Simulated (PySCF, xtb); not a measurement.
One start, two levels: O4W, start arrangement: trapezoid, atoms in the order O-O-O-O-W.

```xyz
5

O      0.6126    -1.2719     0.9338
O     -0.7502    -0.4443     0.7583
O      0.5283    -0.0958    -0.1457
O     -0.8346     0.7318    -0.3212
W      0.4439     1.0802    -1.2252
```
Charge 0, spin multiplicity 1.

With GFN2-xTB in xtb the first stationary point (first-order saddle, 40i cm⁻¹; C2v, probably held by the symmetry of the start) lies 309.4 kcal/mol below the start; after following the imaginary mode down by a further 8.89 kcal/mol, the atoms rearrange to a network that is three-dimensional, 6 bonds (1 O with 1 neighbour, 2 O with 2 neighbours, 1 O with 3 neighbours, 1 W with 4 neighbours); point group Cs.

What does B3LYP-D3(BJ)/def2-SVP with def2 ECPs, restricted, density fitting (PySCF 2.14.0) give from the same start?

A different structure: the first stationary point (minimum) lies 267.3 kcal/mol below the start; the atoms rearrange to a network that is a bent chain O–O–W–O–O; point group C2v.
Distances (Å): O1–O3 1.268, O2–O4 1.268, O3–W5 1.765, O4–W5 1.765; angles (°): O1–O3–W5 160.4, O2–O4–W5 160.1, O3–W5–O4 114.5. Spin–orbit coupling is left out, which matters for heavy atoms. The multiplicity was held at 1; other spin states were not compared, and one may lie lower.
B3LYP-D3(BJ): Another start of this set ends 179.5 kcal/mol lower at this level (three-dimensional, 5 bonds (2 O with 1 neighbour, 2 O with 2 neighbours, 1 W with 4 neighbours); Cs). Bonds are judged by distance (1.2 times the sum of covalent radii, 1.32 for bridging hydrogen, 1.5 where pieces are held stiffly; atoms across a flat four-ring of two O, N, S or halogen bridges, and doubly bridged s-block atoms, are not joined).
